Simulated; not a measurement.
The gradient vanishes at this geometry of [SH3]+ (point group C3v).

```xyz
4

S      0.0000    -0.3654     0.0000
H     -0.5762     0.3155     0.9981
H     -0.5762     0.3155    -0.9981
H      1.1525     0.3155     0.0000
```
Charge +1, spin multiplicity 1.

### Question
A frequency calculation with Hartree-Fock/def2-TZVP, restricted as run follows. What does it show?

### Answer
Minimum. Vibrational wavenumbers (cm⁻¹): 1144, 1332, 1332, 2786, 2793, 2793.
